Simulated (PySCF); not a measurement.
Computed properties of Ga(F)(OH)2(OH2) (FGaH₄O₃), SMILES O.[OH][Ga]([OH])[F] (of its parts, which are bonded in the computed structure), neutral, multiplicity 1

Ga(F)(OH)2(OH2) (FGaH4O3), SMILES O.[OH][Ga]([OH])[F] (of its parts, which are bonded in the computed structure), neutral, multiplicity 1. Geometry optimised at ωB97X-D3(BJ)/def2-SVP. The structure was generated by enumeration; whether it is a known compound was not checked. One conformer was computed; it need not be the lowest. All values are computed for the isolated molecule unless a solvent is named; none is compared with measurement here.

**Structure.** All 21 harmonic modes at ωB97X-D3(BJ)/def2-SVP (PySCF) are real, so it is a minimum.

**Vibrations.** The strongest infrared lines (harmonic, unscaled, degenerate partners summed) lie at 621 cm⁻¹ (288 km/mol, H 75 %, O 20 %), 3857 cm⁻¹ (179 km/mol, H 93 %), 274 cm⁻¹ (145 km/mol, H 77 %, O 17 %). The softest mode is at 98 cm⁻¹ and the zero-point energy is 34.5 kcal/mol.

**Electronic structure.** PBE0/def2-TZVP (PySCF) places the frontier levels at -8.66 and -0.51 eV, a gap of 8.15 eV, and gives a dipole moment of 2.22 D and a mean polarisability of 37.3 bohr³. PBE/def2-TZVP (PySCF) at the same geometry gives -6.90 and -1.46 eV, so its gap is 2.71 eV narrower. An orbital gap is neither the optical nor the fundamental gap.

**Excitations.** TDA-CAM-B3LYP/def2-SVPD (PySCF) has S1 at 6.77 eV (183 nm, f = 0.007, weak); the most intense of the 10 singlets computed lies at 7.59 eV (f = 0.13). T1 (TDA) is at 6.35 eV, 0.42 eV under S1. TDA-PBE/def2-SVPD (PySCF) puts S1 at 5.41 eV. No vertical singlet excitation falls in the visible range (under 3.1 eV).

**NMR.** GIAO shifts at KT2/pcSseg-1 (PySCF) (non-relativistic, atoms alike by connectivity averaged): ¹H from 1.2 to 3.3 ppm against TMS; ¹⁹F at -217.6 ppm against CFCl3.
